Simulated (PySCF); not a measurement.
C₃H₁₀OSi₂, SMILES CC(=O)[SiH2]C[SiH3].

Geometry: PBE0-D3(BJ)/def2-SVP. This is a generated structure with no PubChem entry under its InChIKey; it may be hypothetical. The values are those of a single conformer.

Two levels are set side by side: PBE/def2-TZVP (PySCF) and ωB97X/def2-TZVP (PySCF). Same geometry, gas phase. Differences are taken from unrounded values.

```json
[
 {"quantity": "orbital gap (eV)", "ωB97X": "10.40", "PBE": "3.16", "PBE minus ωB97X": "-7.24"},
 {"quantity": "highest occupied level (eV)", "ωB97X": "-9.26", "PBE": "-5.48", "PBE minus ωB97X": "3.78"},
 {"quantity": "lowest empty level (eV)", "ωB97X": "1.13", "PBE": "-2.32", "PBE minus ωB97X": "-3.46"},
 {"quantity": "dipole moment (D)", "ωB97X": "2.04", "PBE": "1.88", "PBE minus ωB97X": "-0.15"},
 {"quantity": "mean polarisability (bohr³)", "ωB97X": "92.0", "PBE": "98.7", "PBE minus ωB97X": "6.8"}
]
```

PBE's occupied levels lie high since its potential decays too fast outside the molecule; exact exchange lowers them and widens the gap. Loosely held outer electrons make PBE densities more polarisable. Differences between two approximate levels are no errors against the true value.

Rough cost on one machine, each run with all the roots and properties that it gave: ωB97X against PBE within a factor of 2.
